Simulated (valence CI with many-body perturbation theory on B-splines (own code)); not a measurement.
# E1 line list for Sg LXXV

Calculated by valence CI with perturbative core correlation (CI+MBPT): four valence electrons over a frozen Dirac-Fock core [Ar] 3d10, a basis of 11 s, 11 p, 10 d, 8 f, 5 g, 2 h functions for each j, with the one-electron correlation potential Σ1 (screened to all orders), the two-electron term Σ2, the three-electron term Σ3, Breit, model QED; selected single and double excitations, second order for the rest, scaled by the run's own slope (own B-spline code, finite nucleus).

No measured spectrum was set against this ion. As an estimate, large intervals hold to a few tenths of a per cent, small ones and those within an open d or f shell to about a per cent. Among the levels kept, up to 590 cm⁻¹ of a level comes from second order outside the variational space, and about a tenth of that is noise between levels of different J, which matters for small intervals.

Lines 101 to 150 of 580 in falling wavelength, among levels below 19566 × 10³ cm⁻¹, chosen from the strongest by gf and those to the six lowest levels. Wavelengths and rates use the calculated energies. Electric multipoles are in the length gauge, E1 and E2 with the static RPA response of the core. Weak lines are less certain than strong ones. Lines between different terms over intervals too small for the method are left out, as are lines whose strength nearly cancels. The highest levels of a list are the least certain.

Levels are named by their leading jj configuration (3d3/2^4 stands for four electrons in 3d with j = 3/2), which in mixed levels can hold well under half, so a name can repeat and another be missing. Letters in brackets count levels of one name in rising energy.

```csv
λ vac (nm),Upper,Lower,A (s⁻¹),S (a.u.)
3.860,(4s 4p1/2 4p3/2 4f7/2) J=4 [c],(4s 4p1/2 4p3/2 4d5/2) J=3 [d],1.85e+11,4.72e-02
3.857,(4s^2 4p3/2 4f7/2) J=4,(4s^2 4p3/2 4d5/2) J=3,2.73e+11,6.96e-02
3.852,(4s^2 4d3/2 4f7/2) J=4,(4s^2 4p3/2 4f5/2) J=3,1.43e+11,3.64e-02
3.845,(4s 4p1/2 4p3/2 4f7/2) J=1,(4s 4p1/2 4p3/2 4d5/2) J=0,2.47e+11,2.08e-02
3.833,(4s 4p1/2 4p3/2 4f7/2) J=4 [d],(4s 4p1/2 4p3/2 4d5/2) J=3 [d],6.52e+10,1.63e-02
3.821,(4s^2 4d3/2 4f7/2) J=3,(4s^2 4p3/2 4f5/2) J=2,1.08e+11,2.08e-02
3.794,(4s^2 4p3/2 4f7/2) J=2,(4s^2 4p3/2 4d5/2) J=1,4.08e+11,5.50e-02
3.785,(4s 4p1/2 4p3/2 4f7/2) J=4 [a],(4s 4p1/2 4p3/2 4d5/2) J=3 [a],2.53e+11,6.08e-02
3.777,(4s 4p1/2 4p3/2 4f7/2) J=2 [b],(4s 4p1/2 4p3/2 4d5/2) J=1 [b],2.53e+11,3.36e-02
3.769,(4s 4p1/2 4p3/2 4f7/2) J=4 [b],(4s 4p1/2 4p3/2 4d5/2) J=4 [b],1.29e+11,3.06e-02
3.765,(4s 4p1/2 4p3/2 4f7/2) J=5 [b],(4s 4p1/2 4p3/2 4d5/2) J=4 [b],2.27e+11,6.56e-02
3.763,(4s 4p1/2 4p3/2 4f7/2) J=2 [a],(4s 4p1/2 4p3/2 4d5/2) J=1 [a],4.06e+11,5.34e-02
3.763,(4s 4p1/2^2 4f7/2) J=3,(4s 4p1/2^2 4d5/2) J=2,5.63e+11,1.04e-01
3.762,(4s 4p1/2 4p3/2 4f7/2) J=2 [c],(4s 4p1/2 4p3/2 4d5/2) J=1 [c],2.77e+11,3.64e-02
3.741,(4s 4p1/2 4p3/2 4f7/2) J=3 [b],(4s 4p1/2 4p3/2 4d5/2) J=2 [b],3.56e+11,6.44e-02
3.737,(4s 4p1/2 4p3/2 4f7/2) J=3 [d],(4s 4p1/2 4p3/2 4d5/2) J=2 [c],2.92e+11,5.26e-02
3.722,(4s^2 4p1/2 4f7/2) J=4,(4s^2 4p1/2 4d5/2) J=3,5.70e+11,1.30e-01
3.721,(4s 4p1/2 4p3/2 4f7/2) J=4 [b],(4s 4p1/2 4p3/2 4d5/2) J=3 [b],2.86e+11,6.55e-02
3.708,(4s 4p1/2 4p3/2 4f7/2) J=3 [a],(4s 4p1/2 4p3/2 4d5/2) J=2 [a],4.36e+11,7.67e-02
3.705,(4s^2 4p1/2 4f7/2) J=3,(4s^2 4p1/2 4d5/2) J=2,6.76e+11,1.19e-01
3.705,(4s^2 4d3/2 4f7/2) J=2,(4s^2 4d3/2 4d5/2) J=1,5.14e+11,6.45e-02
3.690,(4s^2 4d3/2 4f7/2) J=3,(4s^2 4d3/2 4d5/2) J=2,3.47e+11,6.02e-02
3.685,(4s 4p1/2^2 4f7/2) J=4,(4s 4p1/2^2 4d5/2) J=3,5.17e+11,1.15e-01
3.683,(4s 4p1/2^2 4d5/2) J=3,(4s^2 4p1/2 4d3/2) J=2,4.30e+08,7.42e-05
3.678,(4s 4p1/2 4p3/2 4f7/2) J=4 [c],(4s 4p1/2 4p3/2 4d5/2) J=4 [c],6.89e+10,1.52e-02
3.674,(4s 4p1/2 4p3/2 4f7/2) J=5 [c],(4s 4p1/2 4p3/2 4d5/2) J=4 [c],3.49e+11,9.39e-02
3.673,(4s 4p1/2 4p3/2 4f7/2) J=3 [b],(4s 4p1/2 4p3/2 4d5/2) J=3 [b],2.12e+11,3.63e-02
3.671,(4s^2 4p3/2 4f7/2) J=3,(4s^2 4p3/2 4d5/2) J=2,5.89e+11,1.01e-01
3.664,(4s 4p1/2 4p3/2 4f7/2) J=2 [b],(4s 4p1/2 4p3/2 4d5/2) J=2 [b],3.35e+11,4.07e-02
3.654,(4s^2 4d3/2 4f7/2) J=4,(4s^2 4d3/2 4d5/2) J=3,3.85e+11,8.34e-02
3.650,(4s 4p1/2 4p3/2 4f7/2) J=2 [c],(4s 4p1/2 4p3/2 4d5/2) J=1 [b],1.28e+11,1.54e-02
3.644,(4s 4p1/2 4p3/2 4f7/2) J=4 [c],(4s 4p1/2 4p3/2 4d5/2) J=3 [c],1.39e+11,2.98e-02
3.635,(4s 4p1/2 4p3/2 4f7/2) J=3 [c],(4s 4p1/2 4p3/2 4d5/2) J=3 [c],1.28e+11,2.12e-02
3.624,(4s^2 4d3/2 4f7/2) J=2,(4s^2 4d3/2 4d5/2) J=2,1.20e+11,1.41e-02
3.619,(4s 4p1/2 4p3/2 4f7/2) J=4 [d],(4s 4p1/2 4p3/2 4d5/2) J=3 [c],5.40e+11,1.14e-01
3.607,(4s^2 4d3/2 4f7/2) J=5,(4s^2 4d3/2 4d5/2) J=4,4.32e+11,1.10e-01
3.592,(4s^2 4d3/2 4f7/2) J=3,(4s^2 4d3/2 4d5/2) J=3,1.18e+11,1.89e-02
3.586,(4s 4p1/2 4p3/2 4f7/2) J=6,(4s 4p1/2 4p3/2 4d5/2) J=5,5.96e+11,1.76e-01
3.573,(4s^2 4p3/2 4f7/2) J=5,(4s^2 4p3/2 4d5/2) J=4,7.97e+11,1.98e-01
3.570,(4s 4p1/2 4p3/2 4f7/2) J=4 [c],(4s 4p1/2 4p3/2 4d5/2) J=4 [b],8.66e+10,1.75e-02
3.569,(4s 4p1/2 4p3/2 4f7/2) J=2 [a],(4s 4p1/2 4p3/2 4d5/2) J=2 [a],1.96e+11,2.20e-02
3.567,(4s 4p1/2 4p3/2 4f7/2) J=5 [c],(4s 4p1/2 4p3/2 4d5/2) J=4 [b],2.73e+11,6.73e-02
3.566,(4s 4p1/2 4p3/2 4f7/2) J=5 [a],(4s 4p1/2 4p3/2 4d5/2) J=4 [a],7.21e+11,1.77e-01
3.550,(4s^2 4p3/2 4f7/2) J=4,(4s^2 4p3/2 4d5/2) J=4,1.86e+11,3.70e-02
3.541,(4s 4p1/2^2 4d5/2) J=2,(4s^2 4p1/2 4d3/2) J=2,1.88e+09,2.06e-04
3.539,(4s 4p1/2 4p3/2 4f7/2) J=5 [b],(4s 4p1/2 4p3/2 4d5/2) J=5,2.01e+11,4.83e-02
3.533,(4s^2 4p3/2 4f7/2) J=2,(4s^2 4p3/2 4d5/2) J=2,2.80e+11,3.04e-02
3.505,(4s 4p1/2 4p3/2 4f7/2) J=4 [d],(4s 4p1/2 4p3/2 4d5/2) J=3 [b],9.31e+10,1.78e-02
3.495,(4s 4p1/2 4p3/2 4f7/2) J=4 [a],(4s 4p1/2 4p3/2 4d5/2) J=4 [a],1.53e+11,2.90e-02
3.236,(4s 4p1/2 4d5/2^2) J=2 [a],(4s 4p1/2 4p3/2 4d5/2) J=1 [c],1.75e+11,1.46e-02
```

Cost: the calculation behind this took 2.6 min on one thread of Arm Neoverse V1. The host was shared with other jobs.
